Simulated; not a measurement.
The numbers below are computed, except where a source is named.
All-electron atom: Rf+ in [Rn] 5f14 6d1 7s2.

Level of theory: scalar-relativistic Kohn-Sham, BLYP, spin-polarised, spherical densities, finite nucleus; open shells are filled with parallel spins first (spin-orbit coupling, left out, can overturn this in heavy ions); Fermi nuclear charge, rms radius 5.95 fm (estimated from 0.836 A^(1/3) + 0.57 fm) (a radial shooting solver on a logarithmic mesh with Libxc functionals).

Energy parts (eV):
part                       energy
total                 -1046608.48
kinetic                1309024.01
electron-nucleus      -2720430.56
Hartree                 380954.92
exchange-correlation    -16156.85

Orbitals (lengths in bohr, moments of r in powers of bohr; <r^-3> diverges for s and p1/2; r(max) is where P^2 peaks):
orbital,occ.,eigenvalue (eV),<r^2>,<r^-3>,<1/r>,r(max)
1s down,1,-157665.2,0.0001811,-,156.3,0.006353
1s up,1,-157665.2,0.0001811,-,156.3,0.006353
2s up,1,-30990.00,0.002660,-,36.93,0.03947
2s down,1,-30989.99,0.002660,-,36.93,0.03947
2p up,3,-24422.99,0.002576,81680,28.36,0.03521
2p down,3,-24422.97,0.002576,81680,28.36,0.03521
3s up,1,-8126.768,0.01713,-,13.40,0.1129
3s down,1,-8126.766,0.01713,-,13.40,0.1129
3p up,3,-6352.086,0.01949,20820,11.05,0.1190
3p down,3,-6352.084,0.01949,20820,11.05,0.1190
3d up,5,-5098.069,0.01645,2028,10.07,0.09803
3d down,5,-5098.061,0.01645,2028,10.07,0.09803
4s up,1,-2220.197,0.07717,-,5.875,0.2503
4s down,1,-2220.186,0.07717,-,5.875,0.2503
4p up,3,-1643.763,0.09386,5831,4.963,0.2739
4p down,3,-1643.753,0.09386,5831,4.963,0.2739
4d up,5,-1165.847,0.1013,529.8,4.466,0.2764
4d down,5,-1165.834,0.1013,529.8,4.466,0.2764
4f up,7,-695.1795,0.09406,123.3,4.123,0.2349
4f down,7,-695.1686,0.09406,123.3,4.123,0.2349
5s up,1,-531.9095,0.3083,-,2.745,0.5050
5s down,1,-531.8827,0.3083,-,2.745,0.5050
5p up,3,-344.6046,0.4036,1559,2.303,0.5694
5p down,3,-344.5832,0.4036,1559,2.303,0.5694
5d up,5,-177.5983,0.5374,120.5,1.943,0.6316
5d down,5,-177.5778,0.5373,120.5,1.943,0.6317
6s up,1,-85.4367,1.455,-,1.172,1.046
6s down,1,-85.2657,1.451,-,1.173,1.045
6p up,3,-41.6940,2.389,240.4,0.8894,1.282
6p down,3,-41.3430,2.377,242.3,0.8920,1.280
5f up,7,-25.6603,1.069,16.33,1.406,0.7416
5f down,7,-25.5629,1.062,16.39,1.409,0.7414
7s up,1,-12.6027,10.22,-,0.4150,2.637
7s down,1,-12.1776,10.45,-,0.4107,2.650
6d up,1,-9.5201,7.033,7.228,0.5225,1.888
6d down,0,-9.0395,7.211,7.172,0.5194,1.884
7p up,0,-6.3941,20.61,21.83,0.2894,3.706
7p down,0,-6.1840,21.38,20.40,0.2834,3.764

The highest occupied level is 6d up at -9.520 eV. Summed over all electrons, <r^2> = 71.62 bohr^2, which gives a Langevin (diamagnetic) susceptibility term of -56.7 x 10^-6 cm^3/mol. The electron density at the nucleus is 1.952e+07 e/bohr^3 (large components only).

The run behind this needed 0.52 s of wall time on one thread (processor not recorded).
